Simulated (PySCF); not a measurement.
Deuteron quadrupole couplings in `C=C(C)c1[cH+]c1F`

C6H6F (charge +1).
Geometry (GFN2-xTB, Å), atoms numbered from 1 in this order:
```xyz
13
C6H6F angstrom
C     -0.3918    1.5435   -0.8304
C     -0.4276    0.3669   -0.1617
C     -1.6769   -0.2763    0.3462
C      0.7874   -0.3016    0.0769
C      1.4940   -1.4014    0.6135
C      2.1823   -0.4088   -0.0124
F      3.2887    0.0773   -0.3993
H      0.5281    1.9782   -1.1887
H     -1.2984    2.0925   -1.0311
H     -2.5484    0.3052    0.0634
H     -1.6490   -0.3572    1.4316
H     -1.7796   -1.2812   -0.0586
H      1.4869   -2.3367    1.1330
```

Level: PBE0/pcSseg-1 (PySCF, non-relativistic); Q(2H) = 0.00286 b; rigid geometry, the same for H and D, with no vibrational averaging.

Question: Rank these positions by the coupling χzz of a deuteron there, largest first.
A. H9 (vinylic hydrogen)
B. H11 (methyl hydrogen)
C. H13 (hydrogen on carbon)

Answer: C (224 kHz), A (213 kHz), B (205 kHz).

Q: What are Vzz, η and χzz (234.96 MHz × Q × Vzz) at all hydrogens?

A: 
```
atom  bonded to  bond length (Å)  Vzz (au)     η  χzz (kHz)
  H8         C1            1.079    0.3192  0.02        215
  H9         C1            1.079    0.3173  0.01        213
 H10         C3            1.085    0.3105  0.05        209
 H11         C3            1.089    0.3056  0.05        205
 H12         C3            1.088    0.3064  0.05        206
 H13         C5            1.070    0.3337  0.03        224
```

Q: How does χzz go with the bond length over the 6 C–H bonds?

A: A straight-line fit has a slope of -9.7 kHz for each 0.01 Å, with a correlation coefficient of -0.99, over lengths from 1.070 to 1.089 Å. The longer bonds have the smaller couplings here.

Isolated species at its GFN2-xTB geometry (one conformer only). GFN2-xTB bond lengths can be off by several hundredths of an ångström, more for odd bonds, and the gradients follow them. With a basis this small, the couplings can be 20 % off.

These values come from a run that also computed NMR shieldings. Time: 14 s; peak memory 0.72 GiB. Hardware: an Arm Neoverse V2 with one thread, shared host with 192 logical CPUs at a one-minute load of 123.
